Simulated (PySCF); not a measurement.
## Electron correlation in Fm³⁺ (fermium, charge +3)

[Rn] 5f11, one real determinant. Computed with PySCF 2.14 in cc-pVDZ-X2C, with scalar relativity by spin-free X2C-1e. Frozen: [Xe] 4f14 5d10; 19 electrons correlated.

MP2 pair energies summed by pair of shells (mhartree):

```
 pair   energy  share (%)
5f-5f  -275.21       39.7
5f-6p  -250.80       36.2
6p-6p   -97.70       14.1
5f-6s   -43.02        6.2
6s-6p   -22.33        3.2
6s-6s    -3.91        0.6
```

Total MP2 correlation energy: -692.98 mhartree.

Same-spin part -263.24 and opposite-spin part -429.74 mhartree; SCS-MP2 scales them by 1/3 and 6/5 to -603.44 mhartree.

The reference is one real determinant that mixes LS terms of this configuration.
